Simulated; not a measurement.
A nudged elastic band was laid between two geometries of CH$_{2}$FOSi (6 atoms, charge 0, multiplicity 2).

Method: UKS PBE-D4/def2-SVP.

- movable images: 7
- climbing image: yes
- spring: 5.0 eV/Å²
- optimiser: quadratic models (default)
- start path: through a guess of the saddle point
- force threshold: 0.05 eV/Å
- iteration limit: 60
- end points: relaxed

Image 0:

```xyz
6
Properties=species:S:1:pos:R:3
O -0.111 1.201 -1.508
C -0.559 0.410 -0.700
Si 0.281 -0.118 0.953
F 1.893 0.189 0.957
H -1.580 -0.074 -0.842
H 0.076 -1.608 1.141
```

Image 8:

```xyz
6
Properties=species:S:1:pos:R:3
O -1.403 -0.224 -1.284
C -0.550 0.425 -0.701
Si 0.196 -0.247 0.945
F 1.709 0.353 1.204
H -0.225 1.448 -1.063
H 0.274 -1.755 0.898
```

Q: Which bonds break or form, and what moves?

A: No bond is made or broken. The dihedral O1–C2–Si3–F4 goes from -20 to 155°.

Q: Give the energies along the band, and the barrier.

A: The run converged. The highest image is number 4 of 0 to 8, 18.3 kJ/mol above the first end and 21.3 kJ/mol above the last; the last end lies 2.9 kJ/mol below the first. A vibrational analysis at the climbing image gives one clearly imaginary mode, 127i cm⁻¹: a first-order saddle point.

```csv
image,path coordinate (Å),energy (kJ/mol),dihedral O1–C2–Si3–F4 (°)
0,0.00,0.0,-20
1,0.45,2.9,0
2,0.89,9.3,21
3,1.34,15.6,42
4,1.78,18.3,63
5,2.22,15.5,86
6,2.66,7.9,110
7,3.09,0.1,133
8,3.53,-2.9,155
```

Q: What is the geometry of the highest image?

A: 
```xyz
6
Properties=species:S:1:pos:R:3:forces:R:3
O 0.025 0.344 -1.620 0.00 0.00 -0.01
C -0.648 0.410 -0.613 -0.01 0.00 0.02
Si 0.150 -0.407 1.014 0.00 -0.01 0.00
F 1.502 0.498 1.286 0.00 0.00 0.00
H -1.657 0.926 -0.613 0.00 0.00 -0.01
H 0.628 -1.772 0.546 0.00 0.00 0.00
```

Q: What are the harmonic wavenumbers there?

A: 127i, 160, 308, 530, 672, 735, 798, 856, 1308, 1742, 2071, 2777 cm⁻¹.

Run time: 2.4 min on 1 thread of Intel(R) Xeon(R) 6975P-C (Granite Rapids), on a shared host, peak memory 0.15 GiB.
